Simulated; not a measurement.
Gas-phase electronic energies from the program, PBE0-D4/def2-TZVP geometries. CCSD(T)/CBS adds triple-zeta CCSD(T) − MP2 to the extrapolated MP2 energy (def2 sets, frozen cores). This one scheme is used for every species. DFT in def2-TZVPP. For Ge outer-core shells are correlated without core-valence functions, which leaves a few kJ/mol of doubt a bond. Scalar relativity is left out up to krypton. One conformer a species, not always the lowest.

`C[SiH2][GeH2][CH3]` + `BO` → `B[O][GeH2][CH3]` + `C[SiH3]`  (cleavage of the Ge–Si bond)

CCSD(T)/CBS gives -16.4 kJ/mol.

Problem. Another level gave -23.5 kJ/mol. Which?
A. HF/def2-TZVPP
B. r2SCAN-D4/def2-TZVPP
C. PBE/def2-TZVPP
D. B2PLYP/def2-TZVPP

Solution. D. B2PLYP -23.5, r2SCAN-D4 -14.2, HF/def2-TZVPP -40.9, PBE -3.5 kJ/mol.

Largest T1 diagnostic among the species: 0.014.

In def2-TZVPP, CCSD(T) changes the Hartree–Fock value by +20.4 kJ/mol (the triples alone add +1.6 kJ/mol) and MP2 changes it by +18.4 kJ/mol.

CCSD(T)/CBS has its own doubt, a few kJ/mol and more with outer-core shells, so smaller differences from it don't rank the levels.

Wall-clock times of runs on species here: PBE0-D4/def2-TZVP vibrational analysis (2 runs), 13 to 18 s each. They ran on 2 to 4 threads of Arm Neoverse V2 (where recorded). Some shared hosts; development build.
